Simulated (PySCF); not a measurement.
CH₂FNO₂Si, SMILES N#CO[Si@H](F)O. Heavy atoms are numbered as in [N:1]#[C:2][O:3][Si@@H:4]([OH:5])[F:6]. Hydrogens are named by the atom that carries them.

Geometry: B3LYP-D3(BJ)/def2-SVP. The structure was generated by enumeration; whether it is a known compound was not checked. One conformer was computed; it need not be the lowest.

All values below come from PBE/def2-TZVP in PySCF.

ESP charges are fitted to the potential on shells at 1.4 to 2.0 van der Waals radii. Atomic charges (e), one atom of each kind:

| atom | IAO | meta-Löwdin | Mulliken | Löwdin | ESP fit |
|---|---|---|---|---|---|
| N1 | -0.32 | -0.28 | -0.05 | 0.02 | -0.50 |
| C2 | 0.29 | 0.26 | -0.01 | -0.41 | 0.48 |
| O3 | -0.50 | -0.47 | -0.21 | 0.24 | [?] |
| Si4 (SiH) | 1.53 | 1.39 | 0.64 | -0.02 | 0.74 |
| O5 (OH) | -0.76 | -0.70 | -0.45 | -0.05 | [?] |
| F6 | -0.50 | -0.47 | -0.25 | 0.05 | [?] |
| H on Si4 | -0.13 | -0.09 | 0.00 | -0.02 | -0.02 |
| H on O5 | 0.39 | 0.37 | 0.33 | 0.19 | [?] |

Task: Fill in the missing entries. (Estimate from the structure and the level; the computed values follow.)

Result: 
- O3, ESP fit: -0.29
- O5 (OH), ESP fit: -0.60
- F6, ESP fit: -0.25
- H on O5, ESP fit: 0.45

Computed Mayer and Wiberg (Löwdin basis) orders of the bonds:
```
bond    Mayer  Wiberg
------  -----  ------
N1–C2    3.01    3.34
C2–O3    1.20    1.86
O3–Si4   0.98    1.30
Si4–O5   1.35    1.79
Si4–F6   1.19    1.76
```
